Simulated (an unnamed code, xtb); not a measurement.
Final energies of C3H5Cl (drawn as C=C(C)Cl), multiplicity 1 in kcal/mol relative to the start "every atom displaced at random, sigma 0.10 A", each level at its own relaxed geometry (xtb for GFN2-xTB, else the unnamed code in def2-TZVP; correlated levels with the program's default frozen cores; the unnamed code runs restricted). These are local relaxations, not a global search.

MP2 started from a stationary point reached with PBE0-D3(BJ)/def2-TZVP, and so inherits that basin.

The structure taken as zero, at frozen-core MP2/def2-TZVP:

```xyz
9

C      1.3057    -0.4329     0.3122
C      0.3119     0.2928    -0.1988
C     -1.1461     0.0281    -0.0308
Cl     0.6696     1.6955    -1.1640
H      2.3424    -0.1766     0.1454
H      1.0721    -1.3041     0.9107
H     -1.6353     0.8791     0.4466
H     -1.2997    -0.8607     0.5812
H     -1.6206    -0.1214    -1.0025
```
Charge 0, spin multiplicity 1.

Some of these ends are very flat (a mode under 20 cm⁻¹), so their symmetry is not resolved and earns no star.

```tsv
start	ends at MP2 as	GFN2-xTB	PBE0-D3(BJ)	MP2
every atom displaced at random, sigma 0.10 A	same bonds (Cs)	0.0	0.0	0.0
positions of C1 and Cl4 exchanged	complex of C3H4 + ClH, C#CC.Cl (Cs)	36.6	35.7	(withheld)
```

**Question.** Estimate the withheld MP2 energies.

**Answer.** 
- positions of C1 and Cl4 exchanged, MP2: 29.3

positions of C1 and Cl4 exchanged at MP2: Distances between the pieces and their soft modes are only loosely converged.
